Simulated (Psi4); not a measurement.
rhenium atom (Re), sextet (core potentials on Re).

The Psi4 input:
```
memory 2 GB

molecule mol {
0 6
  Re    0.000000    0.000000    0.000000
}

set basis def2-sv(p)
set reference uks

energy('tpss')
print_variables()
```

Question: What does this run give for the dipole moment, number of basis functions, <S^2>, total energy?

Answer: 
```yaml
dipole_moment: 0.00 D
number_of_basis_functions: 25
"<S^2>": 8.766
total_energy: -78.1600 Eh
```

These values belong to the state on which the SCF converged, which isn't shown to be the lowest.
